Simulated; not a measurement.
Program: an electronic-structure code.

Input file:

```yaml
crystal:
  periodic: [false, false, false]
  atoms:
    - { symbol: Ge, position_ang: [-1.055538, 0.788911, -1.601024] }
    - { symbol: H, position_ang: [0.428429, 1.175551, -1.644056] }
    - { symbol: H, position_ang: [-1.752294, 1.300131, -2.869228] }
    - { symbol: H, position_ang: [-1.714102, 1.420378, -0.367146] }
    - { symbol: H, position_ang: [-1.186433, -0.737939, -1.526449] }
    - { symbol: H, position_ang: [1.559656, 0.028664, 1.085814] }
    - { symbol: C, position_ang: [1.055805, -0.789116, 1.600922] }
    - { symbol: H, position_ang: [0.985697, -1.650384, 0.936379] }
    - { symbol: H, position_ang: [0.054836, -0.473404, 1.894623] }
    - { symbol: H, position_ang: [1.624045, -1.062891, 2.490164] }
basis:
  gaussian: { orbitals: def2-TZVP }
hamiltonian:
  xc: pbe0
neb:
  order_check: false
  images: 5
  f_tol: 0.5
  max_iterations: 8
  final_atoms:
    - { symbol: Ge, position_ang: [-1.09045649, -0.08738194, -0.52834052] }
    - { symbol: H, position_ang: [2.01522702, 1.96002075, -0.71764452] }
    - { symbol: H, position_ang: [-0.26252488, 0.16465161, -1.80198789] }
    - { symbol: H, position_ang: [-1.64026216, 1.26198768, -0.03100233] }
    - { symbol: H, position_ang: [-2.27924046, -0.99552055, -0.89237178] }
    - { symbol: H, position_ang: [2.56758106, 1.87634585, -0.22200977] }
    - { symbol: C, position_ang: [0.01234335, -0.92392521, 0.84859717] }
    - { symbol: H, position_ang: [0.41870303, -1.86893371, 0.48550342] }
    - { symbol: H, position_ang: [-0.5823794, -1.11969846, 1.74187861] }
    - { symbol: H, position_ang: [0.84110993, -0.26764502, 1.1173766] }
  initial_path: idpp
  relax_end_points: true
```

Run as:

```bash
$ dft run input.yaml --threads 4 --pin off --max-ram 5120MiB --backend cpu --events-out ev --progress --plain --runs-dir out
```

Question: What happens when this is run?

Answer: The program refused the input.

```
Error: invalid value for `basis.gaussian`: such a run doesn't read neb.relax_end_points; remove what it names
```

Timing: the PBE0/def2-TZVP path search behind this (10 atoms in its input) lasted 0.03 s of wall time on 4 threads of Arm Neoverse N1. The host was shared with other jobs. The program was a development build.
